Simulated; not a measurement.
The californium ion Cf48+, configuration [Kr] 4d10 4f4 (the NIST ground configuration). Method: Dirac Kohn-Sham, LDA (Slater exchange, Perdew-Wang correlation), spin-unpolarised, spherical densities, point nucleus; open shells are shared between the two j in proportion to 2j + 1; computed with a radial shooting solver on a logarithmic mesh with Libxc functionals.

Normalised radial functions P(r) = r R(r) (large component), r in bohr:

r	4s1/2	4d5/2	4f7/2
0.0005131	0.2543	0.0000	0.0000
0.0006627	0.2983	0.0000	0.0000
0.0008493	0.3463	0.0000	0.0000
0.001097	0.4009	0.0001	0.0000
0.001417	0.4595	0.0001	0.0000
0.001831	0.5196	0.0003	0.0000
0.002346	0.5752	0.0006	0.0000
0.00303	0.6235	0.0012	0.0000
0.003914	0.6526	0.0024	0.0000
0.005056	0.6487	0.0048	0.0000
0.006479	0.5971	0.0095	0.0001
0.00837	0.4760	0.0188	0.0003
0.01081	0.2702	0.0367	0.0008
0.01397	-0.0237	0.0700	0.0020
0.0179	-0.3698	0.1274	0.0048
0.02312	-0.7237	0.2277	0.0117
0.02986	-0.9530	0.3878	0.0275
0.03858	-0.9006	0.6202	0.0625
0.04943	-0.4691	0.9023	0.1318
0.06386	0.3209	1.1865	0.2684
0.08249	1.1273	1.3185	0.5068
0.1066	1.3825	1.0947	0.8728
0.1365	0.6983	0.4034	1.3278
0.1764	-0.7502	-0.6901	1.7890
0.2278	-2.0135	-1.7085	2.0380
0.2943	-2.2090	-2.0801	1.8899
0.3771	-1.4714	-1.6668	1.3789
0.4872	-0.5868	-0.8716	0.7253
0.6293	-0.1304	-0.2772	0.2510
0.8129	-0.0141	-0.0475	0.0502
1.042	-0.0007	-0.0041	0.0054
1.346	0.0000	-0.0001	0.0002

4s1/2: eigenvalue -3738.1 eV, 3 radial nodes at r = 0.0137, 0.0581, 0.156 bohr, <r> = 0.276 bohr, 90 % of the charge inside 0.393 bohr. 4d5/2: eigenvalue -2831.4 eV, 1 radial node at r = 0.151 bohr, <r> = 0.301 bohr, 90 % of the charge inside 0.439 bohr. 4f7/2: eigenvalue -2472.9 eV, 0 radial nodes, <r> = 0.277 bohr, 90 % of the charge inside 0.413 bohr.

The run behind this took 0.13 s (wall time) on one thread (processor not recorded).
